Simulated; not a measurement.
A set of 12 reactions (isomerisation), with CCSD(T)/CBS values in kJ/mol:

```csv
reaction,ΔE
`[SiH3]N[CH2][GeH3]` → `C[SiH2][NH][GeH3]`,-117.6
`B[SiH](C)CO` → `BC(O)[SiH2]C`,-48.1
`O[CH2][AlH][Cl]` → `C[O][AlH][Cl]`,-161.7
`B[SiH](C)C` → `CB(C)[SiH3]`,-24.4
`FC1C=C1[SiH3]` → `FC1([SiH3])C=C1`,32.7
`FBCF` → `BC(F)F`,216.7
`CCC=S` → `C=CSC`,15.0
`CC/C=C/C(C)(C)C` → `C=C(C)C(CC)CC`,2.6
`NC[SiH2][SiH2]Cl` → `CN([SiH3])[SiH2]Cl`,-134.4
`[SiH3]BOCS` → `CB(S)O[SiH3]`,-322.5
`C[SiH](Cl)C#CO` → `C=C1C[Si]1(O)Cl`,-85.1
`C=CC(C)CC` → `C=CCC(C)C`,2.3
```

Calculated with an electronic-structure code (gas phase, PBE0-D4/def2-TZVP geometries, no zero-point term in ΔE). CBS: MP2 limit from def2 TZ/QZ plus the TZ coupled-cluster correction, frozen cores. DFT in def2-TZVPP. B3LYP here is the variant with VWN-RPA as its local correlation; programs differ in this. For Ge outer-core shells are correlated without core-valence functions, which leaves a few kJ/mol of doubt a bond. Scalar relativity is left out up to krypton. Each species was taken in one conformer, which may not be the lowest.

**Question.** Give the mean, mean absolute and largest difference (level minus CCSD(T)/CBS, kJ/mol) for: PBE-D4, r2SCAN-D4, PBE0-D4, B3LYP-D4, ωB97X-V, ωB97M-V, B2PLYP, r2SCAN, PBE0, B3LYP, SCS-MP2/def2-TZVPP, HF/CBS(def2), MP2/CBS(def2), CCSD/CBS(def2). (Estimate.)

**Answer.** The calculation gave: 
```json
{"level": "PBE-D4", "mean": "3.4", "mean absolute": "9.0", "largest": "27.2"}
{"level": "r2SCAN-D4", "mean": "-1.7", "mean absolute": "3.2", "largest": "8.1"}
{"level": "PBE0-D4", "mean": "1.6", "mean absolute": "6.0", "largest": "19.1"}
{"level": "B3LYP-D4", "mean": "-0.2", "mean absolute": "3.2", "largest": "-5.8"}
{"level": "ωB97X-V", "mean": "0.3", "mean absolute": "3.1", "largest": "10.6"}
{"level": "ωB97M-V", "mean": "-1.3", "mean absolute": "2.1", "largest": "-7.2"}
{"level": "B2PLYP", "mean": "0.4", "mean absolute": "2.5", "largest": "9.3"}
{"level": "r2SCAN", "mean": "-1.3", "mean absolute": "3.3", "largest": "9.0"}
{"level": "PBE0", "mean": "2.8", "mean absolute": "6.3", "largest": "22.4"}
{"level": "B3LYP", "mean": "2.1", "mean absolute": "4.7", "largest": "10.4"}
{"level": "SCS-MP2/def2-TZVPP", "mean": "-0.8", "mean absolute": "4.3", "largest": "-13.5"}
{"level": "HF/CBS(def2)", "mean": "-0.6", "mean absolute": "9.6", "largest": "25.0"}
{"level": "MP2/CBS(def2)", "mean": "-2.6", "mean absolute": "4.5", "largest": "-16.6"}
{"level": "CCSD/CBS(def2)", "mean": "-0.1", "mean absolute": "1.2", "largest": "2.6"}
```

The largest T1 diagnostic in the set is 0.014, for `CCC=S` (customary mark 0.02).

CCSD(T)/CBS is a level of theory with its own doubt, and the functionals carry their triple-zeta basis error, so these figures describe this set and don't rank the functionals.

Wall times of runs on species here (7 to 24 atoms): PBE-D4/def2-TZVPP single point (24 runs), 1.3 to 7 s each on 2 to 4 threads, plus one NVIDIA H100 GPU for 4 of the runs; r2SCAN-D4/def2-TZVPP single point (24 runs), 2.1 to 10 s each on 2 to 4 threads, plus one NVIDIA H100 GPU for 4 of the runs; B97M-V/def2-TZVPP single point (15 runs), 2.6 to 11 s each on 2 to 4 threads, plus one NVIDIA H100 GPU for 2 of the runs; wB97X-V/def2-TZVPP single point (24 runs), 3.2 to 11 s each on 2 to 4 threads, plus one NVIDIA H100 GPU for 4 of the runs; PBE0-D4/def2-TZVP relaxation (24 runs), 11 to 90 s each on 2 to 4 threads, plus one NVIDIA H100 GPU for 4 of the runs; PBE0-D4/def2-TZVP vibrational analysis (13 runs), 57 s to 3.1 min each on 2 to 4 threads. They ran on various AMD EPYC, Arm Neoverse and Intel Xeon processors (where recorded). Some hosts and some GPUs were shared with other jobs. The program was a development build.
